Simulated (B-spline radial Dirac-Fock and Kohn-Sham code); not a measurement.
Ionisation of each subshell: Lr²⁵⁺

System: the Lr²⁵⁺ ion, [Xe] 4f14 5d10; nuclear rms radius 5.9465 fm (A = 266).

Input of the calculation (task.json; shells as n, l, electrons):

```json
{"items": [{
  "Z": 103,
  "q": 25,
  "cfg": [[1, 0, 2], [2, 0, 2], [2, 1, 6], [3, 0, 2], [3, 1, 6], [3, 2, 10], [4, 0, 2], [4, 1, 6], [4, 2, 10], [4, 3, 14], [5, 0, 2], [5, 1, 6], [5, 2, 10]],
  "A": 266,
  "rrms": 5.9465,
  "do": ["binding"]
}]}
```

Launch: `python xray_run.py task.json out`

Model: Dirac-Fock (average of configuration) total-energy differences with a finite nucleus, the Breit interaction including its frequency dependence, and self-energy and vacuum-polarisation corrections. Program: a B-spline atomic structure program. No correlation. Energies are counted from the vacuum level.

All terms are in eV, carry their sign (relaxation lowers the binding energy) and add up to the binding energy; ⟨r⟩ is the mean radius of the orbital in the initial state.

```
  subshell  −ε (Koopmans)  relaxation    Gaunt  retardation  self-energy  vacuum polarisation  binding energy  ⟨r⟩ (bohr)
    K (1s)       154829.2     -104.92  -796.35        77.66      -550.60               164.82        153619.8       0.011
   L1 (2s)        30978.0      -57.73  -103.96         8.55       -97.99                28.97         30755.9       0.047
L2 (2p1/2)        29998.8      -64.63  -173.01        14.59       -15.05                 5.22         29765.9       0.037
L3 (2p3/2)        23163.6      -55.68  -101.98        26.00        -9.13                -0.79         23022.0       0.049
   M1 (3s)         8664.6      -28.58   -21.98         1.93       -23.01                 6.92          8599.9       0.123
M2 (3p1/2)         8213.5      -30.51   -35.75         2.37        -4.19                 1.40          8146.8       0.115
M3 (3p3/2)         6578.2      -25.80   -20.59         5.51        -2.57                -0.25          6534.5       0.136
M4 (3d3/2)         5886.2      -29.86   -15.77         1.62         1.27                -0.28          5843.2       0.117
M5 (3d5/2)         5581.9      -28.41   -11.25         1.77         0.54                -0.26          5544.3       0.123
   N1 (4s)         2855.4       -9.70    -5.66         0.52        -6.44                 1.95          2836.0       0.265
N2 (4p1/2)         2643.2      -10.01    -9.16         0.59        -1.07                 0.39          2624.0       0.261
N3 (4p3/2)         2185.2       -7.86    -4.83         1.44        -0.64                -0.09          2173.2       0.299
N4 (4d3/2)         1854.0       -8.36    -3.11         0.29         0.39                -0.09          1843.1       0.292
N5 (4d5/2)         1773.5       -7.78    -1.97         0.34         0.20                -0.08          1764.2       0.303
N6 (4f5/2)         1337.3       -9.01    -0.46        -0.07         0.38                -0.07          1328.1       0.284
N7 (4f7/2)         1314.7       -8.69     0.07        -0.06         0.29                -0.06          1306.3       0.289
   O1 (5s)         1140.4       -1.77    -1.64         0.15        -1.87                 0.57          1135.8       0.526
O2 (5p1/2)         1046.4       -1.74    -2.53         0.16        -0.29                 0.11          1042.1       0.537
O3 (5p3/2)          914.8       -1.25    -1.32         0.42        -0.17                -0.03           912.5       0.601
O4 (5d3/2)          768.4       -1.17    -0.73         0.08         0.11                -0.03           766.7       0.630
O5 (5d5/2)          746.9       -1.03    -0.45         0.09         0.06                -0.02           745.5       0.649
```

For the deepest level, K (1s), the Breit terms make up -0.468 % of the binding energy, QED -0.251 % and orbital relaxation -0.068 %.

Spin-orbit splittings: 2p 6743.9 eV, 3p 1612.3 eV, 3d 298.9 eV, 4p 450.8 eV, 4d 78.90 eV, 4f 21.80 eV, 5p 129.6 eV, 5d 21.16 eV.

Going to the tabulated ground configuration of the next ion removes an electron from O5 (5d5/2), computed at 745.5 eV. NIST lists 745 ± 4 eV as the ionisation energy of this species (theoretical), -0.54 eV from the computed value, within the stated uncertainty.
